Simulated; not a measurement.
As XVII, 17 electrons, occupied as [He] 2s2 2p4 3s2 3p5 4f2 (not the ground configuration). All-electron calculation, Dirac Kohn-Sham, BLYP, spin-unpolarised, spherical densities, finite nucleus; open shells are shared between the two j in proportion to 2j + 1; Fermi nuclear charge, rms radius 4.0968 fm. Program: a radial shooting solver on a logarithmic mesh with Libxc functionals.

Spin-orbit splittings of the eigenvalues, e(l+1/2) - e(l-1/2), with zeta = 2 splitting/(2l+1) and mean radii in bohr:

shell,occ.,splitting (eV),zeta (eV),<r> j=l-1/2,<r> j=l+1/2
2p,4,39.29,26.20,0.1686,0.1720
3p,5,8.387,5.591,0.4873,0.4932
4f,2,0.1649,0.04711,0.9348,0.9358

The calculation behind this took 0.08 s on one thread of Intel Xeon Platinum 8375C. The host was shared with other jobs, which can slow a run.
